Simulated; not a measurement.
The numbers below are computed, except where a source is named.
All-electron atom: Yb2+ in [Xe] 4f14.

Level of theory: Dirac Kohn-Sham, PBE, spin-unpolarised, spherical densities, point nucleus (a radial shooting solver on a logarithmic mesh with Libxc functionals).

Energy parts (eV):
| part | energy |
|---|---|
| total | -383007.59 |
| kinetic | 425595.74 |
| electron-nucleus | -950249.92 |
| Hartree | 149656.14 |
| exchange-correlation | -8009.55 |

Orbitals (lengths in bohr, moments of r in powers of bohr; r(90%) holds 90 % of the orbital's charge):
| orbital | occ. | eigenvalue (eV) | <r^2> | <r> | r(90%) | small-component weight |
|---|---|---|---|---|---|---|
| 1s1/2 | 2 | -61183.42 | 0.0005298 | 0.01966 | 0.0357 | 6.90e-02 |
| 2s1/2 | 2 | -10371.65 | 0.008150 | 0.08274 | 0.129 | 1.55e-02 |
| 2p1/2 | 2 | -9892.204 | 0.005860 | 0.06872 | 0.114 | 1.55e-02 |
| 2p3/2 | 4 | -8845.073 | 0.007072 | 0.07622 | 0.124 | 1.42e-02 |
| 3s1/2 | 2 | -2348.870 | 0.05358 | 0.2162 | 0.318 | 5.03e-03 |
| 3p1/2 | 2 | -2137.568 | 0.04945 | 0.2061 | 0.310 | 4.97e-03 |
| 3p3/2 | 4 | -1915.301 | 0.05619 | 0.2201 | 0.329 | 4.59e-03 |
| 3d3/2 | 4 | -1556.211 | 0.04401 | 0.1935 | 0.301 | 4.47e-03 |
| 3d5/2 | 6 | -1507.655 | 0.04587 | 0.1978 | 0.307 | 4.36e-03 |
| 4s1/2 | 2 | -473.7841 | 0.2690 | 0.4878 | 0.701 | 1.63e-03 |
| 4p1/2 | 2 | -388.3237 | 0.2800 | 0.4957 | 0.722 | 1.54e-03 |
| 4p3/2 | 4 | -338.0330 | 0.3176 | 0.5281 | 0.769 | 1.39e-03 |
| 4d3/2 | 4 | -197.6383 | 0.3562 | 0.5536 | 0.833 | 1.20e-03 |
| 4d5/2 | 6 | -188.4866 | 0.3711 | 0.5651 | 0.850 | 1.16e-03 |
| 4f5/2 | 6 | -18.3512 | 0.8086 | 0.7696 | 1.35 | 7.09e-04 |
| 4f7/2 | 8 | -17.0316 | 0.8611 | 0.7902 | 1.39 | 6.88e-04 |
| 5s1/2 | 2 | -69.5964 | 1.646 | 1.208 | 1.75 | 3.22e-04 |
| 5p1/2 | 2 | -46.5282 | 2.114 | 1.363 | 2.01 | 2.51e-04 |
| 5p3/2 | 4 | -40.3975 | 2.482 | 1.476 | 2.18 | 2.15e-04 |

The highest occupied level is 4f7/2 at -17.032 eV. The density falls to 0.001 e/bohr^3 at r = 3.30 bohr. Summed over all electrons, <r^2> = 36.15 bohr^2, which gives a Langevin (diamagnetic) susceptibility term of -28.6 x 10^-6 cm^3/mol.

Timing: the calculation behind this took 0.19 s of wall time on one thread (processor not recorded).
